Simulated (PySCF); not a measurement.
PBE against PBE0 for molecules with a metal or metalloid centre: dipole moment.

Values in D, from PySCF. Where two bases are given, the first is that of PBE. PBE0 is a level with its own limits.

```
system                                       basis   PBE  PBE0  PBE − PBE0
---------------------------------------  ---------  ----  ----  ----------
Ga(F)(OSiH3)2 singlet                    def2-TZVP  1.21  1.30       -0.08
Al(Vi)2(NMe2) singlet                     def2-SVP  0.53  0.40        0.13
Al(Me)2(NH2) singlet                     def2-TZVP  0.71  0.66        0.06
In(Me)3(SH2) singlet                     def2-TZVP  2.05  2.03        0.01
Ge(CF3)(F)3 singlet                      def2-TZVP  1.16  1.09        0.07
Sn(F)2(Me)(Et) singlet                   def2-TZVP  4.24  4.44       -0.20
C[Si](O)(O)[SiH2][SiH3] singlet          def2-TZVP  1.58  1.51        0.07
C[Si](O)(O)C#CB(O)O singlet              def2-TZVP  2.40  2.52       -0.12
Si(F)2(Cl)(NH2) singlet                  def2-TZVP  2.85  2.93       -0.08
C[SiH2]CC[SiH2]N singlet                  def2-SVP  0.87  0.90       -0.03
In(Me)2(NEtMe) singlet                    def2-SVP  0.66  0.91       -0.25
N[SiH2]c1ccc([SiH3])cc1 singlet           def2-SVP  1.25  1.20        0.05
In(Cl)(I)2 singlet                       def2-TZVP  1.19  1.22       -0.03
Si(Me)(OMe)2(SH) singlet                  def2-SVP  1.92  2.03       -0.11
Cd(OH)(SiH3) singlet                     def2-TZVP  1.67  1.80       -0.13
F[Si](F)(F)[SiH2][Si](Cl)(Cl)Cl singlet  def2-TZVP  1.79  1.94       -0.15
Si(Cl)(Br)2(OH) singlet                  def2-TZVP  1.44  1.48       -0.04
Ga(Me)(Et)(Vi) singlet                    def2-SVP  0.15  0.16       -0.01
Mg(Cl)(OSiH3) singlet                    def2-TZVP  0.17  0.30       -0.13
O[Si](O)(O)S[SiH](F)F singlet            def2-TZVP  1.27  1.33       -0.06
Zn(H)2 singlet                           def2-TZVP  0.00  0.00        0.00
Si(Me)(OMe)2(NH2) singlet                 def2-SVP  0.48  0.54       -0.06
Si(H)(OH)2(SMe) singlet                  def2-TZVP  1.20  1.24       -0.04
[GeH3][O][SiH2][O][GeH3] singlet         def2-TZVP  1.52  1.59       -0.08
```

The mean difference from PBE0 is -0.05 D (median -0.05) and the mean absolute one 0.08 D (median 0.07); PBE lies above in 7 and below in 17 of 24 cases. It is closest for Zn(H)2 singlet (0.00), Ga(Me)(Et)(Vi) singlet (-0.01), In(Me)3(SH2) singlet (0.01) and furthest off for In(Me)2(NEtMe) singlet (-0.25), Sn(F)2(Me)(Et) singlet (-0.20), F[Si](F)(F)[SiH2][Si](Cl)(Cl)Cl singlet (-0.15).
